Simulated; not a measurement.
Results of a calculation; reference values are marked as such.
Species: Es4+. Configuration: [Xe] 4f14 5d10 5f9 6s1 6p6 7s1 (not the ground configuration). Code: a radial shooting solver on a logarithmic mesh with Libxc functionals. Model: Dirac Kohn-Sham, SOGGA, spin-unpolarised, spherical densities, finite nucleus; open shells are shared between the two j in proportion to 2j + 1; Fermi nuclear charge, rms radius 5.85 fm (estimated from 0.836 A^(1/3) + 0.57 fm).

X-ray form factor f0, the Fourier transform of the density (f0(0) = 95):

| sin(theta)/lambda (1/angstrom) | f0 (electrons) |
|---|---|
| 0.05 | 94.095 |
| 0.1 | 91.578 |
| 0.15 | 87.928 |
| 0.2 | 83.668 |
| 0.25 | 79.204 |
| 0.3 | 74.798 |
| 0.4 | 66.695 |
| 0.5 | 59.844 |
| 0.6 | 54.163 |
| 0.8 | 45.350 |
| 1 | 38.797 |
| 1.25 | 32.545 |
| 1.5 | 27.534 |
| 2 | 20.037 |

The calculation behind this took 0.2 s (wall time) on one thread (processor not recorded).
